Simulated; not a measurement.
Task: These are the eigenvalues of the occupied orbitals of an atom or ion with whole-number occupations (Ry). Method: scalar-relativistic Kohn-Sham, SCAN, spin-polarised, spherical densities, finite nucleus; meta-GGA in the generalised Kohn-Sham scheme; Fermi nuclear charge, rms radius of each element as measured or else 0.836 A^(1/3) + 0.57 fm; computed with a radial shooting solver on a logarithmic mesh with Libxc functionals.

orbital  eigenvalue
1s down   -7555.349
1s up     -7555.347
2s up     -1466.847
2s down   -1466.808
2p up     -1255.631
2p down   -1255.598
3s up     -437.9335
3s down   -437.3253
3p up     -377.9961
3p down   -377.3299
3d up     -321.6037
3d down   -321.0576
4s up     -174.5014
4s down   -173.5431
4p up     -153.6402
4p down   -152.7395
4d up     -131.6141
4d down   -130.6803
4f up     -109.2862

Which element is it, and in what charge state? The configuration may be excited. Open shells, if any, are filled with parallel spins first.

Result: Z = 87, francium, charge +36: Fr36+ in [Kr] 4d10 4f5. The list shows which subshells hold electrons but not how many an open one holds; the 1s level, -3777.7 hartree, gives Z - s = 86.9 by -(Z - s)^2/2, which with screening and relativity narrows Z to a few neighbours, and the depths of the outer levels then fix element, charge and occupations together.

Cost: the run behind this took 0.21 s (wall time) on one thread (processor not recorded).
